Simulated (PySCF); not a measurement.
Someone meant to run B3LYP/6-31G, IEF-PCM(water) (PySCF) on H2OSeZn (SMILES [OH][Zn][SeH]), singlet, at a GFN2-xTB geometry (such geometries of metal compounds can be far from the true shape).

Input for PySCF:
```python
from pyscf import gto, scf, dft, solvent

mol = gto.M(
    atom='''
Zn    0.83016654   -0.38101323    0.14493895
O     1.68039816   -1.51468917   -0.81547639
H     2.53539752   -1.90974828   -0.67015225
Se   -1.16934050    0.70501467    0.04691416
H    -1.12600183    1.48715994    1.25071341
''',
    basis='6-31g',
    verbose=3,
)

mf = dft.RKS(mol)
mf.xc = 'b3lyp'
mf = mf.PCM()
mf.with_solvent.method = 'IEF-PCM'
mf.with_solvent.eps = 'water'
mf.kernel()
```

Output, abridged:

```
WARN: PCM is an experimental feature. It is still in testing.
Features and APIs may be changed in the future.

Traceback (most recent call last):
  File "input.py", line 20, in <module>
  File "<string>", line 2, in kernel
  File "site-packages/pyscf/scf/hf.py", line 2099, in scf
  File "site-packages/pyscf/scf/hf.py", line 132, in kernel
  File "site-packages/pyscf/solvent/_attach_solvent.py", line 88, in get_veff
  File "site-packages/pyscf/solvent/ddcosmo.py", line 764, in kernel
  File "site-packages/pyscf/solvent/pcm.py", line 470, in _get_vind
  File "site-packages/pyscf/solvent/pcm.py", line 433, in build
TypeError: unsupported operand type(s) for -: 'str' and 'float'
```

Problem. Why isn't this the intended calculation, and what should change?

Solution. Eps was given the solvent's name. The run stops with an error: `TypeError: unsupported operand type(s) for -: 'str' and 'float'`. Mend: 78.3553.
```diff
 mf.with_solvent.method = 'IEF-PCM'
-mf.with_solvent.eps = 'water'
+mf.with_solvent.eps = 78.3553
 mf.kernel()
```
The mended run converges to -4256.79440 Eh.
